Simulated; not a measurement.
Values are calculated unless marked as measured or tabulated.
Trend from Mn to Bh: ionisation energy by Delta-SCF between NIST ground configurations, and size. Level of theory: scalar-relativistic Kohn-Sham, r2SCAN, spin-polarised, spherical densities, finite nucleus; open shells are filled with parallel spins first (spin-orbit coupling, left out, can overturn this in heavy ions); meta-GGA in the generalised Kohn-Sham scheme; Fermi nuclear charge, rms radius of each element as measured or else 0.836 A^(1/3) + 0.57 fm (a radial shooting solver on a logarithmic mesh with Libxc functionals).

species,configuration,configuration of the ion,IE (eV),NIST (eV),kind,-e(HOMO) (eV),outermost,<r> outermost (bohr)
Mn,[Ar] 3d5 4s2,[Ar] 3d5 4s1,6.946,7.434,exp.,4.556 (4s),4s,3.40
Tc,[Kr] 4d5 5s2,[Kr] 4d5 5s1,6.543,7.119,exp.,4.344 (5s),5s,3.65
Re,[Xe] 4f14 5d5 6s2,[Xe] 4f14 5d5 6s1,7.269,7.834,exp.,4.912 (6s),6s,3.38
Bh,[Rn] 5f14 6d5 7s2,[Rn] 5f14 6d4 7s2,9.915,7.7,semi-emp.,5.704 (6d),7s,3.11

Reference values: NIST Atomic Spectra Database (exp. = measured, semi-emp. = semi-empirical, theory = theoretical value adopted there). Open shells are spherical and high-spin; term and fine-structure splittings are not resolved. Spin-orbit splitting is averaged out at the scalar-relativistic level.

Timing: 8 timed runs behind this took 0.12 to 0.35 s of wall time each (median 0.2 s), on one thread (processor not recorded).
